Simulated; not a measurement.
AgCOF⁻, that is Ag(CO)F with one electron more. The state is a doublet with charge -1. Geometry PBE-D4/def2-TZVP, that of the neutral singlet.

```
atom   x (Å)   y (Å)   z (Å)
 Ag1  -0.133  -0.503   0.554
  C2   0.209   0.779  -0.831
  O3   0.406   1.532  -1.665
  F4  -0.482  -1.808   1.942
```

In the def2 sets Ag takes a core potential; there is no spin–orbit coupling. At PBE-D4/def2-TZVPD, r2SCAN-D4/def2-TZVPD, PBE0-D4/def2-TZVPD the highest occupied level of the charge -1 doublet lies above zero (up to 2.45 eV). By energy differences its removal costs 0.39 eV (vertical, to the charge 0 singlet, at PBE-D4/def2-TZVPD); a positive level beside a positive removal energy at the same level points to self-interaction error.

Q: Estimate the α-spin orbital energies around the gap (eV) with PBE-D4/def2-TZVPD, r2SCAN-D4/def2-TZVPD, PBE0-D4/def2-TZVPD.

A: 
```json
{"orbital": "HOMO−5", "PBE-D4/def2-TZVPD": "-2.97", "r2SCAN-D4/def2-TZVPD": "-3.25", "PBE0-D4/def2-TZVPD": "-4.68"}
{"orbital": "HOMO−4", "PBE-D4/def2-TZVPD": "-2.97", "r2SCAN-D4/def2-TZVPD": "-3.24", "PBE0-D4/def2-TZVPD": "-4.68"}
{"orbital": "HOMO−3", "PBE-D4/def2-TZVPD": "-1.97", "r2SCAN-D4/def2-TZVPD": "-2.24", "PBE0-D4/def2-TZVPD": "-3.63"}
{"orbital": "HOMO−2", "PBE-D4/def2-TZVPD": "-1.93", "r2SCAN-D4/def2-TZVPD": "-2.22", "PBE0-D4/def2-TZVPD": "-3.55"}
{"orbital": "HOMO−1", "PBE-D4/def2-TZVPD": "-1.61", "r2SCAN-D4/def2-TZVPD": "-1.80", "PBE0-D4/def2-TZVPD": "-2.83"}
{"orbital": "HOMO", "PBE-D4/def2-TZVPD": "2.45", "r2SCAN-D4/def2-TZVPD": "2.28", "PBE0-D4/def2-TZVPD": "1.62"}
{"orbital": "LUMO", "PBE-D4/def2-TZVPD": "2.62", "r2SCAN-D4/def2-TZVPD": "2.83", "PBE0-D4/def2-TZVPD": "3.57"}
{"orbital": "LUMO+1", "PBE-D4/def2-TZVPD": "3.46", "r2SCAN-D4/def2-TZVPD": "3.76", "PBE0-D4/def2-TZVPD": "4.07"}
{"orbital": "LUMO+2", "PBE-D4/def2-TZVPD": "3.63", "r2SCAN-D4/def2-TZVPD": "4.25", "PBE0-D4/def2-TZVPD": "4.15"}
{"orbital": "LUMO+3", "PBE-D4/def2-TZVPD": "4.29", "r2SCAN-D4/def2-TZVPD": "4.54", "PBE0-D4/def2-TZVPD": "4.88"}
{"orbital": "LUMO+4", "PBE-D4/def2-TZVPD": "4.45", "r2SCAN-D4/def2-TZVPD": "4.95", "PBE0-D4/def2-TZVPD": "5.27"}
{"orbital": "LUMO+5", "PBE-D4/def2-TZVPD": "5.06", "r2SCAN-D4/def2-TZVPD": "5.59", "PBE0-D4/def2-TZVPD": "5.58"}
{"orbital": "β HOMO", "PBE-D4/def2-TZVPD": "-1.49", "r2SCAN-D4/def2-TZVPD": "-1.66", "PBE0-D4/def2-TZVPD": "-2.69"}
{"orbital": "β LUMO", "PBE-D4/def2-TZVPD": "2.81", "r2SCAN-D4/def2-TZVPD": "3.05", "PBE0-D4/def2-TZVPD": "3.77"}
```

Wall-clock times with 4 atoms in the input: PBE-D4/def2-TZVPD single point, 24 s; r2SCAN-D4/def2-TZVPD single point, 40 s; PBE0-D4/def2-TZVPD single point, 47 s. They ran on 4 threads of Arm Neoverse V1. Launch command: `dft run in.yaml --threads 4 --pin off --events-out ev --progress --plain --max-ram 3916MiB`. This isn't a like-for-like benchmark. The hosts were shared with other jobs. The program was a development build.
